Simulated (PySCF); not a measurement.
Simulated C 1s region for 4-ethyl-1,3-dioxolan-2-one, `CC[C@@H]1COC(=O)O1`, binding energy against the vacuum level.

Every computed line was given a Gaussian of 0.8 eV full width at half maximum and an area set by the number of equivalent atoms; the highest printed point is 100. Theory: delta-SCF UKS SCAN, pcX-2 on the ionised atom, pcseg-1 elsewhere, spin-free X2C in PySCF 2.14.0.

```tsv
binding energy (eV)	intensity
290.0	1
290.2	3
290.4	11
290.6	30
290.8	58
291.0	85
291.2	94
291.4	80
291.6	51
291.8	25
292.0	9
292.2	6
292.4	13
292.6	36
292.8	71
293.0	99
293.2	100
293.4	72
293.6	37
293.8	13
294.0	3
294.2	1
294.4	0
294.6	0
294.8	0
295.0	1
295.2	4
295.4	13
295.6	29
295.8	46
296.0	52
296.2	42
296.4	24
296.6	10
296.8	3
297.0	1
```

Question: Count the maxima, the lines and the sites behind this envelope.

Answer: The curve has 3 maxima (at 291.2, 293.1 and 296.0 eV). Under it lie 5 lines from 5 inequivalent carbon sites. At this width some lines have no maximum of their own.

Question: Decompose the envelope and assign each component. Numbering: `[CH3:1][CH2:2][C@@H:3]1[CH2:4][O:5][C:6](=[O:7])[O:8]1`.

Answer: 
```
position (eV)  relative area  line  atoms                 environment
       291.02              1  C 1s     C1               methyl carbon
       291.34              1  C 1s     C2            chain CH2 carbon
       293.05              1  C 1s     C3  sp3 carbon bound to oxygen
       293.16              1  C 1s     C4  sp3 carbon bound to oxygen
       295.97              1  C 1s     C6            carbonate carbon
```

Question: What are the centre and the root-mean-square width of the whole band?

Answer: The area-weighted mean of the lines is 292.91 eV. Their own spread about it is 1.76 eV (rms) and each Gaussian has σ = 0.8/2.355 = 0.34 eV; the variances add, which gives 1.79 eV.

Lowest listed C 1s: C1, bonded to C and 3 H. Highest, 4.95 eV above it: C6, bonded to O (double bond) and 2 O.

The curve has no shake-up lines and no vibrational structure. One conformer (not necessarily the lowest) at the PBE0-D3(BJ)/def2-SVP geometry, without solvent, vibrations or thermal averaging.

The values belong to the conformer `[CH3:1][CH2:2][C@@H:3]1[CH2:4][O:5][C:6](=[O:7])[O:8]1`: C1–C2–C3–C4 173°.

The PySCF run behind this (16 atoms in its input) took 91 s of wall time on one thread (processor not recorded).
